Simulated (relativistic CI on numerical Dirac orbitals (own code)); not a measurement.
# Forbidden transitions in Rf49+

Calculated at this level of theory: Dirac-Coulomb-Breit CI, orbitals from a KLI potential per configuration, a model potential for QED, unscaled Slater integrals (own radial code, finite nucleus).

Configuration list (outside the closed core [Ar] 3d10): 4s2.4p6.4d10.4f9, 4s2.4p6.4d9.4f10, 4s2.4p6.4d8.4f11, 4s2.4p6.4d10.4f8.5s, 4s2.4p5.4d10.4f10, 4s2.4p6.4d10.4f7.5s2, 4s2.4p6.4d10.4f8.5p, 4s2.4p6.4d10.4f8.5d, 4s.4p6.4d10.4f10, 4p6.4d10.4f11, 4s.4p5.4d10.4f11, 4p6.4d10.4f9.5s2. Levels of other configurations are missing.

```tsv
λ vac (nm)	Lower	Upper	Type	A (s⁻¹)	log gf
31.584	4s2.4p6.4d10.4f9 4G°_11/2 [3]	4s2.4p6.4d10.4f9 4G°_9/2 [34]	M1	4.03e+04	-5.22
37.201	4s2.4p6.4d10.4f9 4G°_11/2 [3]	4s2.4p6.4d10.4f9 2I°_13/2 [29]	M1	3.71e+04	-4.97
37.789	4s2.4p6.4d10.4f9 4I°_15/2 [1]	4s2.4p6.4d10.4f9 4H°_13/2 [17]	M1	5.31e+04	-4.80
42.589	4s2.4p6.4d10.4f9 4F°_9/2 [2]	4s2.4p6.4d10.4f9 2H°_9/2 [19]	M1	1.15e+05	-4.50
42.864	4s2.4p6.4d10.4f9 4I°_15/2 [1]	4s2.4p6.4d10.4f9 4K°_17/2 [12]	M1	4.47e+04	-4.65
42.954	4s2.4p6.4d10.4f9 2F°_7/2 [6]	4s2.4p6.4d10.4f9 4G°_9/2 [34]	M1	5.00e+04	-4.86
44.948	4s2.4p6.4d10.4f9 2F°_7/2 [6]	4s2.4p6.4d10.4f9 2G°_7/2 [31]	M1	7.41e+04	-4.75
45.515	4s2.4p6.4d10.4f9 4G°_11/2 [3]	4s2.4p6.4d10.4f9 2H°_9/2 [19]	M1	3.90e+04	-4.92
45.992	4s2.4p6.4d10.4f9 4G°_11/2 [3]	4s2.4p6.4d10.4f9 2I°_11/2 [18]	M1	1.34e+05	-4.29
46.645	4s2.4p6.4d10.4f9 2P°_3/2 [4]	4s2.4p6.4d10.4f9 4P°_3/2 [21]	M1	1.12e+05	-4.83
50.189	4s2.4p6.4d10.4f9 4I°_15/2 [1]	4s2.4p6.4d10.4f9 6H°_15/2 [8]	M1	1.93e+05	-3.93
53.456	4s2.4p6.4d10.4f9 4I°_15/2 [1]	4s2.4p6.4d10.4f9 6H°_13/2 [7]	M1	2.14e+05	-3.89
53.638	4s2.4p6.4d10.4f9 4F°_9/2 [2]	4s2.4p6.4d10.4f9 6F°_9/2 [11]	M1	4.96e+04	-4.67
54.832	4s2.4p6.4d10.4f9 4F°_9/2 [2]	4s2.4p6.4d10.4f9 4F°_7/2 [10]	M1	2.19e+05	-4.10
56.212	4s2.4p6.4d10.4f9 2P°_3/2 [4]	4s2.4p6.4d10.4f9 4D°_5/2 [16]	M1	1.11e+05	-4.50
56.471	4s2.4p6.4d10.4f9 4F°_9/2 [2]	4s2.4p6.4d10.4f9 6F°_11/2 [9]	M1	6.64e+04	-4.42
58.243	4s2.4p6.4d10.4f9 2P°_3/2 [4]	4s2.4p6.4d10.4f9 4D°_1/2 [13]	M1	1.94e+05	-4.71
58.364	4s2.4p6.4d10.4f9 4G°_11/2 [3]	4s2.4p6.4d10.4f9 6F°_9/2 [11]	M1	1.54e+05	-4.10
61.734	4s2.4p6.4d10.4f9 4G°_11/2 [3]	4s2.4p6.4d10.4f9 6F°_11/2 [9]	M1	3.15e+04	-4.67
62.377	4s2.4p6.4d10.4f9 2D°_5/2 [5]	4s2.4p6.4d10.4f9 4G°_5/2 [20]	M1	1.27e+05	-4.35
```

Terms are leading LS components. Brackets give the number of a level in order of energy, since labels repeat. The list gives strong lines, with weight on those to low levels, among the lowest 400 of 9660 levels, so that lines to higher ones, which can be the strongest, are missing. Levels whose partners in the same complex of configurations lie outside the list can be far off, and so can their lines. Rates are taken at the computed energies, electric ones in the length gauge.

At this charge energies of transitions that change n are usually good to better than 1 %, and those within a shell (Δn = 0) to a few per cent.

LS names give the leading component of a level, which can be under half, so a name can repeat, a term be missing and a line seem to break the LS rules.

The run behind this took 15 s on one thread (processor not recorded).
